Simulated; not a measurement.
Reactions of `OB(F)[SiH3]`.

Program: an electronic-structure code. Geometries: PBE0-D4/def2-TZVP. ΔE: electronic, gas phase. CBS: MP2 limit from def2 TZ/QZ plus the TZ coupled-cluster correction, frozen cores. This one scheme is used for every species. Elements past krypton have def2 core potentials. For Ge, Mo outer-core shells are correlated without core-valence functions, which leaves a few kJ/mol of doubt a bond. Scalar relativity is left out up to krypton. Each species was taken in one conformer, which may not be the lowest.

| reaction | CCSD/CBS(def2) (kJ/mol) |
| --- | --- |
| `OB(F)[SiH3]` + `CO[SiH](O)[SiH2]O` → `O[SiH2]B(O)F` + `CO[SiH](O)[SiH3]` | -9 |
| `OB(F)[SiH3]` + `CNCC#CS` → `CNB(F)[SiH3]` + `OCC#CS` | 34 |
| `OB(F)[SiH3]` + `NB(Cl)O[SiH3]` → `OB([SiH3])O[SiH3]` + `NB(F)Cl` | -6 |
| `OB(F)[SiH3]` + `SS` → `[SiH3]SS` + `OBF` | -83 |
| `OB(F)[SiH3]` + `[SiH3]C1(Cl)C=C1` → `OB([SiH3])Cl` + `FC1([SiH3])C=C1` | 65 |
| `OB(F)[SiH3]` + `[OH][Ge][O][SiH3]` → `[SiH3][O][Ge][O][SiH3]` + `OBF` | -128 |
| `OB(F)[SiH3]` + `N[SiH2]O[SiH3]` → `NB(O)F` + `[SiH3]O[SiH2][SiH3]` | -46 |
| `OB(F)[SiH3]` + `[SiH3][SiH3]` → `OB(F)[SiH2][SiH3]` + SiH₄ | -7 |
| `OB(F)[SiH3]` + `[OH][Al]([OH])[SH]` → `[OH][Al]([SH])[O][SiH3]` + `OBF` | -142 |
| `OB(F)[SiH3]` + `[NH]=[Mo](=[NH])([F])[Cl]` → `FB(F)[SiH3]` + `[NH]=[Mo](=[NH])([OH])[Cl]` | 14 |

Q: Give the CCSD(T)/CBS values in the same order. (Estimate.)

A: the program gave: -9, 34, -7, -84, 66, -125, -45, -8, -138, 14 kJ/mol.

Largest T1 diagnostic: 0.021, for `[NH]=[Mo](=[NH])([OH])[Cl]`.

Wall times of runs on species here (4 to 14 atoms): PBE0-D4/def2-TZVP relaxation (29 runs), 2 s to 3.1 min each on 2 to 4 threads, plus one NVIDIA H100 GPU for 2 of the runs; PBE0-D4/def2-TZVP vibrational analysis (22 runs), 9 s to 4.1 min each on 2 to 4 threads, plus one NVIDIA H100 GPU for one of the runs. They ran on various AMD EPYC, Arm Neoverse and Intel Xeon processors (where recorded). Some hosts and some GPUs were shared, and the program was a development build.
